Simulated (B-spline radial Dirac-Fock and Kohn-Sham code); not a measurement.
# Photoemission from Cm⁶⁺ at 5100 eV, detector at θ = 60°, φ = 180°

System: curium as Cm⁶⁺, [Rn] 5f4. Method: Dirac-Hartree-Slater photoionisation with a Latter tail; cross sections with all multipoles, angular parameters from the dipole term and its interference with E2. Computed with a radial B-spline solver. Thresholds are orbital energies of the model. For linearly polarised light dσ/dΩ = σ/(4π) [1 + β P₂(cos θ) + (δ + γ cos²θ) sin θ cos φ], with θ from the polarisation vector and φ the angle between the beam and the projection of the electron momentum on the plane normal to the polarisation. The dipole factor is 1 + βP₂ and the non-dipole term is the rest of the bracket. Open shells are filled statistically over j.

| subshell | threshold (eV) | σ (kb) | β | γ | δ | dipole factor | non-dipole term | dσ/dΩ (kb/sr) |
| --- | --- | --- | --- | --- | --- | --- | --- | --- |
| 3p3/2 | 4915.4 | 58.7 | 0.59 | 0.22 | 0.208 | 0.926 | -0.228 | 3.26 |
| 3d3/2 | 4323.6 | 96.8 | 0.73 | -0.36 | -0.022 | 0.909 | +0.096 | 7.74 |
| 3d5/2 | 4101.4 | 130 | 0.97 | -0.34 | -0.005 | 0.879 | +0.077 | 9.88 |
| 4s | 1750.6 | 5.31 | 1.71 | 0.60 | -0.005 | 0.787 | -0.126 | 0.279 |
| 4p1/2 | 1579.8 | 6.89 | 1.64 | 0.16 | -0.013 | 0.794 | -0.024 | 0.422 |
| 4p3/2 | 1280.2 | 16.6 | 1.62 | -0.03 | 0.003 | 0.797 | +0.004 | 1.06 |
| 4d3/2 | 1005.5 | 17.3 | 1.38 | 0.13 | 0.054 | 0.828 | -0.076 | 1.03 |
| 4d5/2 | 950.8 | 23.2 | 1.37 | 0.23 | 0.047 | 0.829 | -0.091 | 1.36 |
| 4f5/2 | 587.8 | 7.80 | 1.04 | 0.85 | 0.191 | 0.870 | -0.349 | 0.323 |
| 4f7/2 | 572.8 | 9.55 | 1.01 | 0.88 | 0.193 | 0.874 | -0.358 | 0.392 |
| 5s | 469.0 | 1.59 | 1.73 | 0.38 | -0.006 | 0.783 | -0.077 | 0.0895 |
| 5p1/2 | 399.3 | 1.91 | 1.71 | 0.05 | -0.014 | 0.786 | +0.001 | 0.119 |
| 5p3/2 | 323.1 | 4.27 | 1.69 | -0.05 | 0.005 | 0.789 | +0.007 | 0.270 |
| 5d3/2 | 219.0 | 3.59 | 1.44 | 0.23 | 0.052 | 0.820 | -0.094 | 0.207 |
| 5d5/2 | 207.3 | 4.77 | 1.40 | 0.32 | 0.046 | 0.826 | -0.110 | 0.272 |
| 5f5/2 | 91.38 | 0.302 | 1.05 | 0.88 | 0.183 | 0.869 | -0.349 | 0.0125 |
| 5f7/2 | 89.45 | 0.367 | 1.01 | 0.91 | 0.186 | 0.874 | -0.358 | 0.0151 |
| 6s | 135.0 | 0.384 | 1.74 | 0.33 | -0.006 | 0.782 | -0.067 | 0.0219 |
| 6p1/2 | 111.9 | 0.415 | 1.73 | 0.03 | -0.014 | 0.784 | +0.005 | 0.0260 |
| 6p3/2 | 95.81 | 0.896 | 1.70 | -0.05 | 0.005 | 0.787 | +0.006 | 0.0565 |
